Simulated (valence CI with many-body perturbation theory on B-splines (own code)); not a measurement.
**Lr⁷⁰⁺: magnetic and hyperfine properties of the levels**

Computed by relativistic CI+MBPT: five valence electrons over a frozen Dirac-Fock core [Ar] 3d10, a basis of 9 s, 9 p, 8 d, 6 f, 3 g, 1 h functions for each j, with the one-electron correlation potential Σ1 (screened to all orders), the two-electron term Σ2, the three-electron term Σ3, Breit, model QED; selected single and double excitations, second order for the rest (own B-spline code, finite nucleus).

No measured spectrum was set against this ion. As an estimate, large intervals hold to a few tenths of a per cent, small ones and those within an open d or f shell to about a per cent. Among the levels kept, up to 550 cm⁻¹ of a level comes from second order outside the variational space, and about a tenth of that is noise between levels of different J, which matters for small intervals.

A/g_I is the dipole constant over the nuclear g factor μ/I (μ in nuclear magnetons, uniformly magnetised nucleus), B/Q the quadrupole constant per barn. Both hold the static response of the core; the bare values leave it out. Large factors of s and p1/2 electrons are usually good to 5 to 10 %; those of open d and f shells near neutrality can be off by tens of per cent, and small factors of p3/2, d and f electrons come from cancelling terms and can be off by a factor of two or in sign, in half-filled shells by more. B is blank for J = 1/2, where it vanishes, and for nearly pure S terms. Energies count from the lowest level.

Levels are named by their leading jj configuration (3d3/2^4 stands for four electrons in 3d with j = 3/2), which in mixed levels can hold well under half, so a name can repeat and another be missing. Letters in brackets count levels of one name in rising energy.

```
                             Level  E (eV)      g  A/g_I (MHz)  A/g_I bare  B/Q (MHz/b)  B/Q bare
        (4s^2 4p1/2^2 4p3/2) J=3/2     0.0  1.330       214000      205000       478000    468000
        (4s^2 4p1/2^2 4d3/2) J=3/2   262.6  0.783       114000      115000        90100     89300
        (4s^2 4p1/2^2 4d5/2) J=5/2   387.1  1.192        42300       43000        71600     70400
        (4s^2 4p1/2 4p3/2^2) J=3/2   571.2  1.457      -611000     -600000        20600     20100
        (4s^2 4p1/2 4p3/2^2) J=5/2   579.1  1.187      1040000     1010000        -1580     -1510
        (4s^2 4p1/2 4p3/2^2) J=1/2   590.4  0.648      4350000     4250000                       
        (4s^2 4p1/2^2 4f5/2) J=5/2   670.8  0.845        23600       26200        12800     10300
        (4s^2 4p1/2^2 4f7/2) J=7/2   709.7  1.134        13300       14800         5190       892
        (4s 4p1/2^2 4p3/2^2) J=5/2   756.0  1.458      2360000     2300000        58900     57600
        (4s 4p1/2^2 4p3/2^2) J=1/2   780.6  2.013     1.07e+07    1.05e+07                       
        (4s 4p1/2^2 4p3/2^2) J=3/2   782.3  1.177     -1830000    -1790000       -39700    -38800
(4s^2 4p1/2 4p3/2 4d3/2) J=5/2 [a]   831.7  0.959       779000      761000       -43400    -41900
(4s^2 4p1/2 4p3/2 4d3/2) J=3/2 [a]   833.3  0.889       740000      724000      -285000   -278000
(4s^2 4p1/2 4p3/2 4d3/2) J=1/2 [a]   833.3  0.191      1860000     1830000                       
    (4s^2 4p1/2 4p3/2 4d3/2) J=7/2   840.5  1.010       761000      743000       555000    544000
(4s^2 4p1/2 4p3/2 4d3/2) J=5/2 [b]   864.4  1.140      -181000     -177000       515000    504000
(4s^2 4p1/2 4p3/2 4d3/2) J=3/2 [b]   868.5  1.186         -910       -2260        39900     38300
(4s^2 4p1/2 4p3/2 4d3/2) J=1/2 [b]   869.5  1.674      1640000     1590000                       
(4s^2 4p1/2 4p3/2 4d5/2) J=7/2 [a]   943.6  1.304      -364000     -356000       521000    510000
    (4s^2 4p1/2 4p3/2 4d5/2) J=9/2   953.1  1.177       578000      564000       544000    532000
(4s^2 4p1/2 4p3/2 4d5/2) J=3/2 [a]   955.2  1.322      -790000     -770000      -192000   -188000
(4s^2 4p1/2 4p3/2 4d5/2) J=5/2 [a]   958.2  1.105       856000      836000      -349000   -341000
(4s^2 4p1/2 4p3/2 4d5/2) J=5/2 [b]   972.7  1.293      -419000     -409000        -8480     -8000
(4s^2 4p1/2 4p3/2 4d5/2) J=7/2 [b]   975.6  1.134       698000      682000       -40900    -39600
(4s^2 4p1/2 4p3/2 4d5/2) J=3/2 [b]   979.7  0.936      1370000     1340000        48200     47200
    (4s^2 4p1/2 4p3/2 4d5/2) J=1/2   981.6  1.216     -1440000    -1400000                       
(4s 4p1/2^2 4p3/2 4d3/2) J=5/2 [a]  1015.4  1.240      1790000     1750000       162000    158000
(4s 4p1/2^2 4p3/2 4d3/2) J=3/2 [a]  1016.3  1.245       871000      848000         7690      6840
(4s 4p1/2^2 4p3/2 4d3/2) J=1/2 [a]  1016.9  2.288      5800000     5640000                       
    (4s 4p1/2^2 4p3/2 4d3/2) J=7/2  1024.3  1.217      1720000     1680000       547000    536000
(4s 4p1/2^2 4p3/2 4d3/2) J=3/2 [b]  1039.0  1.004       893000      872000      -256000   -250000
(4s 4p1/2^2 4p3/2 4d3/2) J=5/2 [b]  1046.5  0.924      -808000     -788000       326000    320000
(4s 4p1/2^2 4p3/2 4d3/2) J=1/2 [b]  1047.7  0.541      1820000     1780000                       
        (4s^2 4p1/2 4d3/2^2) J=5/2  1100.8  0.758       914000      895000        31800     31100
    (4s 4p1/2^2 4p3/2 4d5/2) J=9/2  1125.2  1.331      1330000     1290000       546000    534000
        (4s^2 4p1/2 4d3/2^2) J=1/2  1130.5  0.642      4330000     4230000                       
        (4s^2 4p1/2 4d3/2^2) J=3/2  1137.4  0.811      -756000     -735000       -17400    -17000
(4s 4p1/2^2 4p3/2 4d5/2) J=5/2 [a]  1140.7  1.364      2120000     2070000      -277000   -270000
(4s 4p1/2^2 4p3/2 4d5/2) J=7/2 [a]  1148.2  1.258       643000      628000       293000    287000
(4s 4p1/2^2 4p3/2 4d5/2) J=3/2 [a]  1150.8  1.107     -1300000    -1270000      -269000   -262000
```

Run time: the calculation behind this took 3.9 min of wall time on one thread of Arm Neoverse V1. The host was shared with other jobs, which can slow a run.
